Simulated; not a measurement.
`CC([SiH3])CCl` and `CC(C)[SiH3]` differ in one atom or group.

PBE0-D4/def2-TZVP geometries, multiplicity 1. Each molecule was computed in one conformer, which needn't be the lowest.

```
                                          property  `CC([SiH3])CCl`
size of the dipole moment (ωB97M-V/def2-TZVPP) / D             1.43
              HOMO–LUMO gap (PBE0/def2-TZVPP) / eV             8.57
                 HOMO energy (PBE/def2-TZVPP) / eV            -6.90
    size of the dipole moment (PBE/def2-TZVPP) / D             1.35
             HOMO energy (ωB97M-V/def2-TZVPP) / eV           -10.51
             LUMO energy (ωB97M-V/def2-TZVPP) / eV             1.98
```

Give the same properties after the change, and the shifts. (Best estimate.)

Computed: 
```csv
property,`CC(C)[SiH3]`,shift
size of the dipole moment (ωB97M-V/def2-TZVPP) / D,0.88,-0.55
HOMO–LUMO gap (PBE0/def2-TZVPP) / eV,8.82,0.25
HOMO energy (PBE/def2-TZVPP) / eV,-6.88,0.02
size of the dipole moment (PBE/def2-TZVPP) / D,0.93,-0.42
HOMO energy (ωB97M-V/def2-TZVPP) / eV,-10.35,0.16
LUMO energy (ωB97M-V/def2-TZVPP) / eV,2.22,0.24
```

With PBE0 the HOMO rises by 0.13 eV and the LUMO rises by 0.39 eV, so the gap widens by about 0.26 eV. PBE moves the HOMO by 0.02 eV and ωB97M-V by 0.16 eV. Dipoles are sizes alone; their direction can turn.

Positive LUMOs are unbound, so they and the gaps depend on the basis.

Wall times of runs on species here (14 atoms): PBE0-D4/def2-TZVPP single point (2 runs), 2.8 to 3.8 s each; B97M-V/def2-TZVPP single point, 7 s; wB97M-V/def2-TZVPP single point (2 runs), 9.5 to 14 s each; PBE0-D4/def2-TZVP relaxation (2 runs), 16 to 22 s each; PBE0-D4/def2-TZVP vibrational analysis, 2.5 min. They ran on 4 threads of AMD EPYC 7B13 or Arm Neoverse V2. The hosts were shared, so the times are rough. The program was a development build.
